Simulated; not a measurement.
Species: No32+. Configuration: [Xe] 4f14 5d2.

All-electron calculation, Dirac Kohn-Sham, LB94 model potential, spin-unpolarised, spherical densities, finite nucleus; open shells fill j = l - 1/2 first; Fermi nuclear charge, rms radius 5.9 fm (estimated from 0.836 A^(1/3) + 0.57 fm). Program: a radial shooting solver on a logarithmic mesh with Libxc functionals.

Energy parts (Ry):
kinetic: 95367.9963
electron-nucleus: -188325.9929
Hartree: 21418.8112
(The LB94 potential has no energy functional, so no total or exchange-correlation energy is given.)

Orbitals (lengths in bohr, moments of r in powers of bohr; r(max) is where P^2 peaks; r(90%) holds 90 % of the orbital's charge):
orbital  occ.  eigenvalue (Ry)    r(max)      <r>  r(90%)
1s1/2       2        -11091.25  0.006629  0.01161  0.0218
2s1/2       2        -2218.225   0.04108  0.04776  0.0763
2p1/2       2        -2154.568   0.02823  0.03794  0.0653
2p3/2       4        -1674.404   0.03860  0.04965  0.0808
3s1/2       2        -631.0837    0.1168   0.1250   0.185
3p1/2       2        -600.7698    0.1072   0.1165   0.177
3p3/2       4        -487.0146    0.1274   0.1373   0.206
3d3/2       4        -438.9178   0.09709   0.1176   0.183
3d5/2       6        -417.3734    0.1023   0.1235   0.190
4s1/2       2        -220.3706    0.2582   0.2685   0.384
4p1/2       2        -206.0678    0.2528   0.2647   0.384
4p3/2       4        -174.5819    0.2906   0.3032   0.436
4d3/2       4        -151.8488    0.2766   0.2953   0.435
4d5/2       6        -146.2610    0.2868   0.3060   0.450
4f5/2       6        -116.5041    0.2366   0.2853   0.435
4f7/2       8        -114.8927    0.2410   0.2902   0.442
5s1/2       2        -100.4868    0.5103   0.5181   0.725
5p1/2       2        -94.19122    0.5163   0.5260   0.740
5p3/2       4        -84.25391    0.5806   0.5869   0.822
5d3/2       2        -74.50925    0.5965   0.6068   0.859
5d5/2       0        -72.77629    0.6136   0.6226   0.880

The highest occupied level is 5d3/2 at -1013.8 eV. The density falls to 0.001 e/bohr^3 at r = 1.38 bohr. The electron density at the nucleus is 1.452e+07 e/bohr^3. For comparison, the ionisation energy in NIST's Atomic Spectra Database is 1010 eV (theoretical). In exact Kohn-Sham theory the highest level is minus the ionisation energy, but local and semilocal functionals leave it too shallow, through self-interaction and a potential that decays too fast; potentials with the right tail come closer.

Beside tabulated values, note that spin-unpolarised runs miss the spin-polarisation part of the exchange energy of open shells.

Timing: the calculation behind this took 0.15 s on one thread (processor not recorded).
